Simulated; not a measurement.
Gas-phase electronic energies from the program, PBE0-D4/def2-TZVP geometries. CCSD(T)/CBS adds triple-zeta CCSD(T) − MP2 to the extrapolated MP2 energy (def2 sets, frozen cores). DFT in def2-TZVPP. For Br outer-core shells are correlated without core-valence functions, which leaves a few kJ/mol of doubt a bond. Scalar relativity is left out up to krypton. One conformer a species, not always the lowest.

Consider the redistribution: `NC[SiH2]O` + `C=C[SiH](Cl)Br` → `NC[SiH](O)Br` + `C=C[SiH2]Cl`.

Q: Is it downhill or uphill in electronic energy at CCSD(T)/CBS, and by how much? (Estimate.)

A: The calculation gave: Downhill: ΔE = -9.7 kJ/mol.

Q: What do these levels give: PBE-D4, r2SCAN-D4, B2PLYP, PBE, r2SCAN, PBE0, HF/def2-TZVPP, MP2/def2-TZVPP, CCSD(T)/def2-TZVPP, HF/def2-QZVPP, SCS-MP2/def2-QZVPP, HF/CBS(def2)? (Best estimate.)

A: the program gave: PBE-D4 -12.0, r2SCAN-D4 -12.5, B2PLYP -10.6, PBE -12.1, r2SCAN -12.5, PBE0 -11.6, HF/def2-TZVPP -13.2, MP2/def2-TZVPP -8.2, CCSD(T)/def2-TZVPP -9.9, HF/def2-QZVPP -13.0, SCS-MP2/def2-QZVPP -8.7, HF/CBS(def2) -13.0 kJ/mol.

Largest T1 diagnostic among the species: 0.010.

In def2-TZVPP, CCSD(T) changes the Hartree–Fock value by +3.4 kJ/mol (the triples alone add +0.4 kJ/mol) and MP2 changes it by +5.1 kJ/mol.

Wall times of runs on species here (9 to 11 atoms): PBE-D4/def2-TZVPP single point (4 runs), 3 to 4.7 s each on 2 to 4 threads; CCSD(T)/def2-TZVPP single point (4 runs), 3.6 s to 6.1 min each on 2 to 4 threads, plus one NVIDIA H100 GPU for one of the runs. They ran on AMD EPYC 7R13 or Arm Neoverse V2 (where recorded). Some hosts and some GPUs were shared with other jobs. The program was a development build.
